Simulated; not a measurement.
Two members of one family (Series W(NH)2X2), computed with an electronic-structure code in the gas phase; def2 core potentials for W, no spin–orbit coupling. Names give formal oxidation states. The structures are stationary points that may keep the symmetry of their start. Remarks come from the PBE and PBE0 runs and from stability tests at other levels; not every state was tested.

First: W(NH)2Br2 (singlet, charge 0, PBE-D4/def2-SVP geometry).

```tsv
atom	x (Å)	y (Å)	z (Å)
W1	0.2356	0.3599	-0.1881
N2	0.8269	-0.6662	1.1100
H3	0.7642	-1.4388	1.7797
N4	-1.3682	-0.1619	-0.6779
H5	-2.2010	-0.7578	-0.6349
Br6	1.7244	0.0383	-2.1064
Br7	0.0182	2.6265	0.7175
```

| level | HOMO (eV) | LUMO (eV) | gap (eV) |
| --- | --- | --- | --- |
| LDA (SPW92)/def2-TZVP | -6.97 | -3.56 | 3.40 |
| PBE-D4/def2-SVP | -6.71 | -3.18 | 3.53 |
| PBE0-D4/def2-SVP | -8.06 | -2.56 | 5.50 |
| PBE0-D4/def2-TZVP | -8.08 | -2.65 | 5.43 |
| PBE0-D4/def2-TZVPD | -8.11 | -2.70 | 5.41 |

Metal–donor distances: 2 × N 1.76 Å, 2 × Br 2.45 Å. Remarks: restricted SCF unstable in HF.

Second: W(NH)2Cl2 (singlet, charge 0, PBE-D4/def2-SVP geometry).

Cartesian coordinates in Å:
```
W -0.089 0.337 0.350
N -0.266 -1.400 0.548
H -0.231 -2.375 0.235
N 0.452 0.692 -1.283
H 0.739 0.449 -2.237
Cl 1.574 1.025 1.789
Cl -2.180 1.272 0.597
```

Task: Estimate the same table for the second.

Result: 
| level | HOMO (eV) | LUMO (eV) | gap (eV) |
| --- | --- | --- | --- |
| LDA (SPW92)/def2-TZVP | -7.08 | -3.43 | 3.65 |
| PBE-D4/def2-SVP | -6.82 | -2.98 | 3.84 |
| PBE0-D4/def2-SVP | -8.22 | -2.32 | 5.90 |
| PBE0-D4/def2-TZVP | -8.24 | -2.48 | 5.76 |
| PBE0-D4/def2-TZVPD | -8.28 | -2.55 | 5.73 |

Metal–donor distances: 2 × N 1.76 Å, 2 × Cl 2.30 Å.

Timing: 18 timed runs behind this (inputs of 7 atoms) took 1.1 to 53 s of wall time each (median 7.5 s), on 2 to 4 threads of AMD EPYC 7R13 or Arm Neoverse V2. For example: PBE-D4/def2-SVP single point (2 runs), 1.1 to 2.1 s each; PBE0-D4/def2-SVP single point (2 runs), 1.6 to 3.6 s each; PBE0-D4/def2-TZVP single point (6 runs), 3 to 53 s each; PBE-D4/def2-SVP relaxation (2 runs), 11 to 17 s each. Each time covers all that its run computed. The hosts were shared, so the times are rough. The program was a development build.
